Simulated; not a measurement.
Coulomb parameter of the 5f shell of neutral neptunium in the model configuration [Rn] 5f3 6d1 7s2 7p1, as a second difference U = [E(n + 0.5) + E(n - 0.5) - 2 E(n)] / (0.5)^2 with all orbitals relaxed. "Bare": the charge of the atom changes with n. "Screened": the 7p shell takes up the change at fixed total charge, which measures U(5f,5f) + U(7p,7p) - 2 U(5f,7p). Calculated with a radial shooting solver on a logarithmic mesh with Libxc functionals: Dirac Kohn-Sham, LDA (Slater exchange, Perdew-Wang correlation), spin-unpolarised, spherical densities, finite nucleus; open shells are shared between the two j in proportion to 2j + 1; Fermi nuclear charge, rms radius 5.7436 fm.

| case | configuration | E - E(n) (eV) |
|---|---|---|
| start | [Rn] 5f3 6d1 7s2 7p1 | 0.000 |
| bare +0.5 | [Rn] 5f3.5 6d1 7s2 7p1 | -3.763 |
| bare -0.5 | [Rn] 5f2.5 6d1 7s2 7p1 | 6.417 |
| screened +0.5 | [Rn] 5f3.5 6d1 7s2 7p0.5 | -3.282 |
| screened -0.5 | [Rn] 5f2.5 6d1 7s2 7p1.5 | 4.584 |

U(bare) = 10.617 eV, U(screened by 7p) = 5.206 eV. The step up makes a negative ion, whose loosely bound charge lowers the bare value.

Cost: 5 timed runs behind this took 0.22 to 0.24 s of wall time each (median 0.23 s), on one thread (processor not recorded).
